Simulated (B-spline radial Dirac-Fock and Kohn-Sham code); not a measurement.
Magnetic form factor of the 4d shell of Db⁶³⁺

System: the Db⁶³⁺ ion, [Kr] 4d6 (predicted ground configuration).

Input of the calculation (task.json; shells as n, l, electrons):

```json
{"items": [{
  "Z": 105,
  "q": 63,
  "cfg": [[1, 0, 2], [2, 0, 2], [2, 1, 6], [3, 0, 2], [3, 1, 6], [3, 2, 10], [4, 0, 2], [4, 1, 6], [4, 2, 6]],
  "A": 268,
  "rrms": 5.9599,
  "do": ["scatter"],
  "s": [0.0, 0.05, 0.1, 0.15, 0.2, 0.25, 0.3, 0.35, 0.4, 0.45, 0.5, 0.6, 0.7, 0.8, 0.9, 1.0, 1.1, 1.2, 1.4, 1.6, 1.8, 2.0, 2.5, 3.0, 3.5, 4.0, 5.0, 6.0],
  "pz": [0, 0.1, 0.14, 0.2, 0.28, 0.4, 0.56, 0.79, 1.1, 1.6, 2.2, 3.1, 4.4, 6.2, 8.7, 12.0, 17.0, 24.0, 34.0, 48.0, 68.0],
  "hv_scatter": [5000, 8047.8, 17479.3, 20000, 30000, 200000, 500000, 1000000]
}]}
```

Command: `python xray_run.py task.json out`

Calculated with a B-spline atomic structure program, using configuration-average Dirac-Fock orbitals. ⟨j_K⟩ is the integral of the 4d radial density with the spherical Bessel function j_K(4πsr), s = sin θ/λ.

```
s (Å⁻¹)    ⟨j0⟩    ⟨j2⟩    ⟨j4⟩
      0  1.0000  0.0000  0.0000
   0.05  0.9986  0.0006  0.0000
    0.1  0.9944  0.0022  0.0000
   0.15  0.9874  0.0050  0.0000
    0.2  0.9777  0.0089  0.0000
   0.25  0.9654  0.0138  0.0001
    0.3  0.9505  0.0196  0.0001
   0.35  0.9331  0.0264  0.0003
    0.4  0.9134  0.0340  0.0004
   0.45  0.8915  0.0425  0.0007
    0.5  0.8676  0.0515  0.0010
    0.6  0.8144  0.0714  0.0021
    0.7  0.7552  0.0928  0.0037
    0.8  0.6914  0.1150  0.0060
    0.9  0.6248  0.1372  0.0091
      1  0.5569  0.1584  0.0132
    1.1  0.4891  0.1781  0.0182
    1.2  0.4229  0.1955  0.0241
    1.4  0.2999  0.2217  0.0386
    1.6  0.1954  0.2345  0.0558
```

Radial moments of the shell: ⟨r²⟩ = 0.07637, ⟨r⁴⟩ = 0.008512, ⟨r⁶⟩ = 0.001238 in powers of bohr.
